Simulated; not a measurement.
Q: Successive ionisation energies (eV) of one element, from differences of total energies of ions in their ground configurations, starting at charge 66: 7995.6, 8143.3, 8291.4, 8439.8, 8588.1, 8736.2, 9592.6, 9738.2, 21385, 21789, 22194, 22601, 23008, 23415, 26101, 26452, 105712, 107118. Calculated with a radial shooting solver on a logarithmic mesh with Libxc functionals: scalar-relativistic Kohn-Sham, PBE, spin-unpolarised, spherical densities, point nucleus. Which element is it?

A: Polonium (Z = 84). The first species listed is Po66+ in [Ar], the last Po83+ in 1s1.

Timing: 18 timed runs behind this took 0.02 to 0.07 s of wall time each (median 0.05 s), on one thread (processor not recorded).
